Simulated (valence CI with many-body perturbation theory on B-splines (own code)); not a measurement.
Values are calculated unless marked as measured or tabulated.
## Rn VI: input, log and results

Level of theory: valence CI with perturbative core correlation (CI+MBPT): three valence electrons over a frozen Dirac-Fock core [Xe] 4f14 5d10, a basis of 6 s, 6 p, 5 d, 3 f, 1 g functions for each j, with the one-electron correlation potential Σ1 (screened to all orders), the two-electron term Σ2, the three-electron term Σ3, Breit, model QED; selected single and double excitations, second order for the rest, scaled by the run's own slope (own B-spline code, finite nucleus).

Command, and the settings that its task file holds:

```sh
python run_cv.py task.json out
```

```
atom Rn  Z=86  mass_number=222  rms_radius_fm=5.6915
core [Xe] 4f14 5d10
valence 6s2 6p1
avg = 1
basis = S
breit = 1
cap = 10000
capref = 1200
cscale = 1
de = 0.0
dress = 0
eps = 2e-08
extrap = 1
h = 0.27
hh = 0
l2 = 3
lcore = 6
maxit = 60
n2 = 5
natural = 1
nlev = 20
nno = [3, 3, 3, 2, 1]
nroot = 26
nsp = [3, 3, 2, 1, 0]
pt2 = 1
qed = 1
rpa = 1
s1 = 1
s2 = 1
s3 = 1
screen = 1
tol = 2e-05
whole = 1
```

It took 48 s on 1 thread of Intel(R) Xeon(R) 6975P-C (Granite Rapids), on a shared host.

Log. The first blocks belong to the next ion, which gives the ionisation energy. Fields: 2J, parity (1 odd), roots, reference size, generating configurations, candidates as configurations/state functions, variational space P, stored matrix elements, Davidson steps; e2 is the range of second-order energies in hartree. The first line gives the box (bohr), its intervals, the orbitals and the steps of their self-consistent field. Window is the range of levels sought, series limit the energy at which the first omitted orbital would enter, core excitation an estimate of the first excitation out of the core, left out the lowest levels not solved, and shifts from estimates the range by which levels moved from their first estimate, all in cm⁻¹.

```
rmax 14.5 intervals 62 orbitals 36 references ['6s2 6p', '6s 6p2', '6s2 6d', '5f 6s2'] scf 7 t 1.5
2J=0 par=0 roots 2 ref 15 generators 6 cand 92/92 P 107/107 nnz 0 it 0
   second order: generators 23 cand 0/0 e2 -0.00000 -0.00000
reference levels 99, estimated 90, window 286294 1/cm; series limit 337002, core excitation 357868
2J=1 par=1 roots 3 ref 11 generators 15 cand 681/977 P 1182/1721 nnz 0 it 3
2J=1 par=1 roots 3 ref 11 generators 38 cand 1553/2298 P 1391/2030 nnz 0 it 5
   second order: generators 78 cand 1750/2574 e2 -0.00001 -0.00000
2J=3 par=1 roots 5 ref 16 generators 19 cand 1365/3020 P 1382/2825 nnz 1.1e+06 it 4
2J=3 par=1 roots 5 ref 16 generators 48 cand 2127/4469 P 1645/3419 nnz 1.6e+06 it 5
   second order: generators 105 cand 2161/4422 e2 -0.00001 -0.00000
2J=1 par=0 roots 5 ref 12 generators 19 cand 947/1359 P 1183/1734 nnz 0 it 4
2J=1 par=0 roots 5 ref 12 generators 50 cand 1763/2578 P 1516/2216 nnz 0 it 5
   second order: generators 103 cand 1669/2438 e2 -0.00001 -0.00000
2J=3 par=0 roots 5 ref 16 generators 15 cand 1268/2760 P 1406/2866 nnz 1.2e+06 it 4
2J=3 par=0 roots 5 ref 16 generators 50 cand 2122/4500 P 1688/3506 nnz 1.6e+06 it 5
   second order: generators 109 cand 2095/4305 e2 -0.00001 -0.00000
2J=5 par=0 roots 5 ref 15 generators 15 cand 1655/4166 P 1331/3016 nnz 1.3e+06 it 4
2J=5 par=0 roots 5 ref 15 generators 45 cand 2241/5307 P 1567/3622 nnz 1.8e+06 it 7
   second order: generators 87 cand 2318/5290 e2 -0.00001 -0.00000
2J=5 par=1 roots 4 ref 10 generators 18 cand 1800/4458 P 1273/2872 nnz 1.3e+06 it 4
2J=5 par=1 roots 4 ref 10 generators 39 cand 2188/5168 P 1539/3524 nnz 1.8e+06 it 5
   second order: generators 92 cand 2319/5341 e2 -0.00001 -0.00001
2J=7 par=1 roots 2 ref 5 generators 9 cand 1284/3357 P 950/2116 nnz 0 it 4
2J=7 par=1 roots 2 ref 5 generators 28 cand 2139/5155 P 1208/2753 nnz 1.2e+06 it 4
   second order: generators 63 cand 2227/5204 e2 -0.00001 -0.00001
2J=7 par=0 roots 2 ref 8 generators 7 cand 1009/2554 P 949/2268 nnz 0 it 3
2J=7 par=0 roots 2 ref 8 generators 22 cand 1653/4028 P 1110/2697 nnz 1.2e+06 it 4
   second order: generators 41 cand 2066/4797 e2 -0.00001 -0.00001
2J=9 par=0 roots 1 ref 4 generators 5 cand 849/2213 P 722/1577 nnz 0 it 4
2J=9 par=0 roots 1 ref 4 generators 20 cand 1551/3564 P 905/1993 nnz 0 it 5
   second order: generators 33 cand 1665/3624 e2 -0.00001 -0.00001
left out: unestimated 402856, estimated 302365, shifts from estimates -4 to 0
operators 5.8
```

The Davidson iterations converged.

With an open or low-lying f shell, different configurations can be misplaced against each other by up to about 5,000 cm⁻¹. No measured levels were compared; by estimate levels hold to about 250 cm⁻¹ or 0.2 % of their energy and the worst to 1 %, as in measured heavy ions of charge 2 to 7; those with d or f electrons hold less well. The list stops below the first excitations out of the core.

```
Valence energy                            : -9.556308 hartree
Ionisation energy                         : 65.083 eV (NIST: 64 ± 2 eV (theoretical))
Reference configurations for the orbitals : 6s2 6p, 6s 6p2, 6s2 6d, 5f 6s2
Radial orbitals                           : 36
Box radius                                : 14.52 bohr
Largest variational space                 : 3622
Lowest levels                             : (6s^2 6p1/2) J=1/2 0.0, (6s^2 6p3/2) J=3/2 44833, (6s 6p1/2^2) J=1/2 105280, (6s 6p1/2 6p3/2) J=3/2 [a] 136190, (6s 6p1/2 6p3/2) J=5/2 146440, (6s 6p1/2 6p3/2) J=3/2 [b] 160290, (6s 6p1/2 6p3/2) J=1/2 168520, (6s 6p3/2^2) J=5/2 185710, (6s^2 6d3/2) J=3/2 195400, (5f5/2 6s^2) J=5/2 200510, (5f7/2 6s^2) J=7/2 201600, (6s^2 6d5/2) J=5/2 206470, (6s 6p3/2^2) J=1/2 213800, (6s 6p3/2^2) J=3/2 217460 cm⁻¹
```

Levels are named by their leading jj configuration (3d3/2^4 stands for four electrons in 3d with j = 3/2), which in mixed levels can hold well under half, so a name can repeat and another be missing. Letters in brackets count levels of one name in rising energy.
